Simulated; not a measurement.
The same redistribution along the group F, Cl, Br.

Computed with an electronic-structure code on PBE0-D4/def2-TZVP structures; ΔE is electronic, products minus reactants. CCSD(T)/CBS adds triple-zeta CCSD(T) − MP2 to the extrapolated MP2 energy (def2 sets, frozen cores). DFT in def2-TZVPP. For Br, Ga outer-core shells are correlated without core-valence functions, which leaves a few kJ/mol of doubt a bond. Scalar relativity is left out up to krypton. One conformer a species, not always the lowest.

```json
{"reaction": "`[OH][GaH][F]` + `B[SiH2]C=N` → `N=[CH][GaH][OH]` + `B[SiH2]F`", "PBE0-D4 (eV)": "-0.22", "ωB97M-V (eV)": "-0.28", "PBE-D4 (eV)": "-0.18", "CCSD(T)/CBS(def2) (eV)": "-0.31"}
{"reaction": "`[OH][GaH][Cl]` + `B[SiH2]C=N` → `N=[CH][GaH][OH]` + `B[SiH2]Cl`", "PBE0-D4 (eV)": "0.47", "ωB97M-V (eV)": "0.44", "PBE-D4 (eV)": "0.47", "CCSD(T)/CBS(def2) (eV)": "0.42"}
{"reaction": "`[OH][GaH][Br]` + `B[SiH2]C=N` → `N=[CH][GaH][OH]` + `B[SiH2]Br`", "PBE0-D4 (eV)": "0.59", "ωB97M-V (eV)": "0.55", "PBE-D4 (eV)": "0.58", "CCSD(T)/CBS(def2) (eV)": "0.53"}
```

Largest T1 diagnostic: 0.015, for `N=[CH][GaH][OH]`.

Wall-clock times of runs on species here (5 to 10 atoms): PBE-D4/def2-TZVPP single point (8 runs), 1.1 to 3.4 s each; PBE0-D4/def2-TZVP vibrational analysis (8 runs), 31 s to 2.2 min each. They ran on 2 threads of various Arm Neoverse and Intel Xeon processors (where recorded). Some hosts were shared, so the times are rough. The program was a development build.
